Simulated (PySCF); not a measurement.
C4H9O2Si, charge +1, singlet, geometry from GFN2-xTB (a state made from the parent by changing its charge). Base run: PySCF with PBE0/STO-3G.

Geometry (Å):
```xyz
16

C     -2.7927    -0.6937     0.0547
C     -1.5456    -1.1556     0.1401
Si    -0.0185    -0.1102     0.0149
O      1.4764    -0.5735     0.1062
C      2.3418    -1.6830     0.2826
O     -0.2952     1.4090    -0.2067
C      0.3017     2.6849    -0.3826
H     -3.0180     0.3490    -0.0970
H     -3.6370    -1.3596     0.1371
H     -1.3876    -2.2184     0.2943
H      2.1771    -2.1366     1.2590
H      3.3620    -1.3056     0.2209
H      2.1754    -2.4204    -0.5013
H      1.3838     2.6356    -0.2852
H      0.0334     3.0475    -1.3745
H     -0.1111     3.3512     0.3742
```
Charge +1, spin multiplicity 1.
All else is at PySCF's defaults.

Each row names what was changed in the base input (with any setting that the change needs).

```
change                     E (Eh)  HOMO (eV)  HOMO-LUMO gap (eV)  core-seconds (rough)                outcome
---------------------  ----------  ---------  ------------------  --------------------  ---------------------
base                   -589.81129     -10.94                6.96                    10              converged
functional = m06       -589.92932     -10.98                6.95                    10              converged
functional = hf        -587.97625     -14.21               14.13                     1              converged
functional = revpbe           ___      -9.47                 ___                    10              converged
functional = wb97m_v            -          -                   -                     -  cut at the time limit
functional = b3lyp5           ___        ___                 ___                     7              converged
functional = b97-1     -590.15952     -10.68                6.61                    10              converged
functional = o3lyp            ___        ___                 ___                     9              converged
functional = m06l      -590.15875      -9.76                4.93                    10              converged
functional = wb97x     -590.18913     -13.28               11.51                    20              converged
functional = camb3lyp  -590.05377     -12.25                9.49                    20              converged
functional = pbe       -589.71249      -9.47                4.62                    10              converged
functional = mn12l     -588.75294      -9.76                5.47                    10              converged
```

**Question.** What belongs in the gaps?

**Answer.** 
- functional = revpbe, E (Eh): -590.11301
- functional = revpbe, HOMO-LUMO gap (eV): 4.64
- functional = b3lyp5, E (Eh): -590.00778
- functional = b3lyp5, HOMO (eV): -10.59
- functional = b3lyp5, HOMO-LUMO gap (eV): 6.50
- functional = o3lyp, E (Eh): -590.22299
- functional = o3lyp, HOMO (eV): -10.22
- functional = o3lyp, HOMO-LUMO gap (eV): 5.76

Total energies compare only within one method and basis.
